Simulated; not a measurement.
# Match the barriers

Saddle point of CH₅BF₂S, singlet (BHSF₂ ([F][B]([F])[SH]) + CH₄ → CH₃BF₂ ([CH3][B]([F])[F]) + H₂S; bonds formed: B1–C6, S2–H5; bonds broken: B1–S2, H5–C6), PBE0-D4/def2-TZVP structure:

```
10
angstrom
B 0.1446 -0.7120 -0.3890
S 1.1948 0.6875 -1.5175
F -0.7043 -1.3348 -1.2285
F 1.0103 -1.4524 0.3291
H 0.0867 0.7240 -0.2892
C -0.7980 0.2725 0.7232
H 2.1912 0.7751 -0.6211
H -1.2618 -0.6318 1.1294
H -0.2641 0.7708 1.5323
H -1.5993 0.9009 0.3313
```

Program: an electronic-structure code. Basis: def2-TZVPP, with def2-QZVPP for the basis limit. Cores are frozen in the correlated methods. Extrapolation: Hartree–Fock as exp(−7.88 √X), correlation as X^−2.97. Four methods, as single points on the PBE0-D4 structures, gave these electronic barriers from the start structure: 32.37, 46.09, 57.04, 72.42 kcal/mol.

(1) The methods were, in alphabetical order, BHLYP-D4, HF, PBE0-D4, SPW92. Which gave which? (A judgement: the text doesn't fix the answer.)

No T1 diagnostic of these runs exceeds 0.012.

## Answers

(1) By the calculation: SPW92 32.37; PBE0-D4 46.09; BHLYP-D4 57.04; HF 72.42 kcal/mol. For comparison, CCSD(T) at an estimated basis limit (MP2 extrapolated from triple and quadruple zeta, plus CCSD(T) − MP2 in triple zeta) gives 52.02 kcal/mol.

Labels in which every atom is bracketed show which atoms are joined, not bond orders.

For scale, one of the runs: CCSD(T)/def2-TZVPP, 236 basis functions, launched by `dft run in.yaml --threads 4 --pin off --events-out ev --progress --plain --max-ram 9574MiB`. The run took 2.5 min on 4 CPU threads of an Intel Xeon (shared host), with 4.6 GiB of host memory at its peak.
